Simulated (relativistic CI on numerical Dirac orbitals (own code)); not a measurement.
## What each ingredient does to the levels of Rn40+

Base calculation: Dirac-Coulomb-Breit CI, orbitals from a KLI potential per configuration, QED by a radiative potential, unscaled Slater integrals.

Configuration list (outside the closed core [Ar] 3d10): 4s2.4p6.4d10, 4s2.4p6.4d9.4f, 4s2.4p5.4d10.4f, 4s.4p6.4d10.4f, 4s2.4p6.4d9.5s, 4s2.4p6.4d9.5p, 4s2.4p6.4d9.5d, 4s2.4p5.4d10.5s, 4p6.4d10.4f2, 4p6.4d9.4f3, 4p5.4d10.4f3, 4p6.4d9.4f2.5s, 4p6.4d9.4f2.5p, 4p6.4d9.4f2.5d. Double excitations out of closed p, d and f shells are left out; levels of such configurations are missing from the list, as are those of other unlisted configurations, and high levels can miss mixing partners. These lack a partner that the ground configuration has and come out too high: 4s2.4p5.4d10.5s.

Variants: (1) non-relativistic limit. Shifts of the energy above 4s2.4p6.4d10 1S_0, in eV, for the lowest level and the first level of each name with at least 55 % of one term (blank where a level changes its place among those of its configuration and J or its character, or is not in the variant):

| Level | Base | Δ(1) |
| --- | --- | --- |
| 4s2.4p6.4d10 1S_0 | 0.000 | 0.000 |
| 4s2.4p6.4d9.4f 3P°_0 | 249.079 | -1.811 |
| 4s2.4p6.4d9.4f 3P°_1 | 252.739 | -5.471 |
| 4s2.4p6.4d9.4f 3H°_5 | 257.972 | -3.904 |
| 4s2.4p6.4d9.4f 3F°_3 | 262.232 |  |
| 4s2.4p6.4d9.4f 3H°_6 | 265.769 | -11.700 |
| 4s2.4p6.4d9.4f 3F°_4 | 272.032 | -13.153 |
| 4s2.4p6.4d9.4f 3G°_5 | 274.267 |  |
| 4s2.4p6.4d9.4f 3D°_1 | 280.229 | -21.442 |
| 4s2.4p6.4d9.4f 3H°_4 | 294.438 |  |
| 4s2.4p6.4d9.4f 3G°_3 | 303.408 | -40.099 |
| 4s2.4p6.4d9.4f 1P°_1 | 344.804 | -26.917 |
| 4s2.4p5.4d10.4f 3D_1 | 525.440 | -50.163 |
| 4s2.4p5.4d10.4f 3D_2 | 530.952 | -55.675 |
| 4s2.4p5.4d10.4f 3G_4 | 531.365 | -52.858 |
| 4s2.4p5.4d10.4f 3G_5 | 538.815 | -60.309 |
| 4s2.4p5.4d10.4f 3F_4 | 547.043 |  |
| 4s2.4p5.4d10.4f 1D_2 | 549.910 |  |
| 4s2.4p6.4d9.5s 3D_3 | 611.914 | +113.525 |
| 4s2.4p6.4d9.5s 1D_2 | 613.281 |  |
| 4s2.4p6.4d9.5s 3D_1 | 649.776 | +75.663 |
| 4s2.4p6.4d9.5s 3D_2 | 650.682 |  |

At this charge energies of transitions that change n are usually good to better than 1 %, and those within a shell (Δn = 0) to a few per cent.

Ionisation energy from the two ground configurations alone: base 2032.72 eV. The NIST ASD value (theoretical) is 2033 eV.

LS names give the leading component of a level, which can be under half, so a name can repeat, a term be missing and a line seem to break the LS rules.

Timing: of two timed runs behind this, the shorter needed 1.8 s of wall time and the longer 3 s, on one thread of Arm Neoverse N1. The hosts were shared, so the times are rough.
